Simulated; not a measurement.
`C[SiH](N)[CH2][AlH2]` + NH₃ → `C[SiH](N)CN` + `[AlH3]`  (substitution at a C–Al bond)

Calculated with an electronic-structure code (gas phase, PBE0-D4/def2-TZVP geometries, no zero-point term in ΔE). CCSD(T)/CBS adds triple-zeta CCSD(T) − MP2 to the extrapolated MP2 energy (def2 sets, frozen cores). This one scheme is used for every species. DFT in def2-TZVPP. One conformer a species, not always the lowest.

CCSD(T)/CBS gives +26.2 kcal/mol.

Q: Another level gave +25.4 kcal/mol. Which?
A. ωB97X-V/def2-TZVPP
B. PBE0-D4/def2-TZVPP
C. r2SCAN-D4/def2-TZVPP
D. HF/def2-TZVPP

A: B. PBE0-D4 25.4, ωB97X-V 23.7, r2SCAN-D4 26.6, HF/def2-TZVPP 21.7 kcal/mol.

Largest T1 diagnostic among the species: 0.010.

The D4 term adds +0.7 kcal/mol with B3LYP and +0.4 kcal/mol with PBE0; it sums over pairs of atoms, weighted by their polarisabilities, and B3LYP, whose exchange is more repulsive, gets the larger term. In def2-TZVPP, CCSD(T) changes the Hartree–Fock value by +3.6 kcal/mol (the triples alone add +0.6 kcal/mol) and MP2 changes it by +5.0 kcal/mol.

B3LYP here is the variant with VWN-RPA as its local correlation; programs differ in this.

CCSD(T)/CBS has its own doubt, a few kJ/mol and more with outer-core shells, so smaller differences from it don't rank the levels.

Wall-clock times of runs on species here (4 to 15 atoms): PBE0-D4/def2-TZVPP single point (4 runs), 0.35 to 4.5 s each; CCSD(T)/def2-TZVPP single point (4 runs), 0.85 s to 19 min each. They ran on 2 to 4 threads of various AMD EPYC and Arm Neoverse processors (where recorded). Some hosts were shared, and the program was a development build.
